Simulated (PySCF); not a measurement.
**How the method moves the HOMO and LUMO of `BC1=CC/1=C/C`**

Compound: C5H7B.
SMILES with atom numbers: `[BH2:1][C:2]1=[CH:3][C:4]/1=[CH:5]/[CH3:6]` (hydrogens: H7, H8 on B1; H9 on C3; H10 on C5; H11, H12, H13 on C6)

Structure used (PBE0-D3(BJ)/def2-SVP), in Å, numbered top down from 1:
```
atom  x, y, z in Å
B1     1.9978   -0.9802   -0.4590
C2     1.3323    0.3504   -0.2114
C3     1.1420    1.6658   -0.1286
C4    -0.0148    0.9019    0.1053
C5    -1.2894    0.6494    0.3955
C6    -1.8956   -0.7175    0.4410
H7     1.7175   -1.5969   -1.4594
H8     2.7490   -1.4586    0.3563
H9     1.6047    2.6353   -0.3068
H10   -1.9286    1.5079    0.6294
H11   -2.6813   -0.8503   -0.3230
H12   -1.1353   -1.4951    0.2656
H13   -2.3668   -0.9253    1.4170
```

Basis pcSseg-1 throughout (PySCF), one geometry. Isolated species at its PBE0-D3(BJ)/def2-SVP geometry (one conformer only).

Question: How do the orbital energies, the gap and the dipole change with the method?

Answer: 
```tsv
method	kind	HOMO (eV)	LUMO (eV)	gap (eV)	μ (D)	SCF cycles
BLYP	GGA	-4.66	-2.78	1.88	1.11	16
B97-D	GGA	-4.75	-2.75	1.99	1.13	16
OPBE	GGA	-4.79	-2.80	1.99	1.09	16
KT3	GGA	-4.80	-2.87	1.94	1.15	16
KT2	GGA	-4.81	-2.95	1.86	1.10	17
PBE	GGA	-4.83	-2.95	1.88	1.07	16
BP86	GGA	-4.92	-3.01	1.92	1.08	16
LDA	LDA	-5.01	-3.22	1.79	1.00	15
B97-2	global hybrid	-5.54	-2.00	3.54	1.23	13
B3LYP	global hybrid	-5.58	-2.22	3.36	1.22	14
PBE0	global hybrid	-5.78	-2.03	3.75	1.21	13
mPW1PW91	global hybrid	-5.80	-2.01	3.79	1.22	14
BHandHLYP	global hybrid	-6.58	-0.99	5.58	1.39	12
CAM-B3LYP	range-separated hybrid	-6.99	-0.93	6.06	1.28	13
wB97X-D	range-separated hybrid	-7.53	-0.15	7.37	1.28	13
HF	Hartree–Fock	-7.73	1.53	9.26	1.67	12
LC-wPBE	range-separated hybrid	-8.30	0.24	8.54	1.30	14
```

The HOMO spans 3.64 eV, from BLYP down to LC-wPBE, and the gap runs from 1.79 eV (LDA) to 9.26 eV (HF). Over the methods BLYP (0 %), B97-D (0 %), OPBE (0 %), KT3 (0 %), KT2 (0 %), PBE (0 %), BP86 (0 %), LDA (0 %), B97-2 (21 %), B3LYP (20 %), PBE0 (25 %), mPW1PW91 (25 %), BHandHLYP (50 %), HF (100 %), a straight line through the gap against the share of exact exchange rises by 0.74 eV for each 10 % (correlation coefficient 1.000). The dipole ranges from 1.00 D (LDA) to 1.67 D (HF). This basis has no diffuse functions.

Run times: 17 timed runs behind this (inputs of 13 atoms) needed 5 to 24 s of wall time each (median 16 s), on one thread of Arm Neoverse V1. For example: HF/pcSseg-1 NMR shielding, 5 s; BHandHLYP/pcSseg-1 NMR shielding, 12 s; LDA/pcSseg-1 NMR shielding, 14 s; B97-D/pcSseg-1 NMR shielding, 17 s; OPBE/pcSseg-1 NMR shielding, 17 s; LC-wPBE/pcSseg-1 NMR shielding, 24 s. The times give a sense of scale, and aren't a controlled comparison. The hosts were shared, so the times are rough.
